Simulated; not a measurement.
The gradient vanishes at this geometry of MoS2 (point group D∞h).

```xyz
3

S      0.0000     0.0000    -2.1802
Mo     0.0000     0.0000     0.0000
S      0.0000     0.0000     2.1802
```
Charge 0, spin multiplicity 1.

Q: A frequency calculation with PBE/def2-TZVP with def2 ECPs, restricted follows. What does it show?

A: Saddle of order 2, 175i, 175i cm⁻¹. Harmonic wavenumbers (cm⁻¹): 175i, 175i, 467, 523. The lowest imaginary mode moves mainly S1, S3, Mo2. Stepping along it and relaxing lowers the energy by 159.7 kJ/mol: the network is kept, and the end is a bent chain S–Mo–S (that point against this one: Mo–S 2.09 against 2.18 Å; sorted bond angles differing by up to 74°), and the point group is then C2v (minimum). Spin–orbit coupling is left out, which matters for heavy atoms. The multiplicity was held at 1; other spin states were not compared, and one may lie lower.
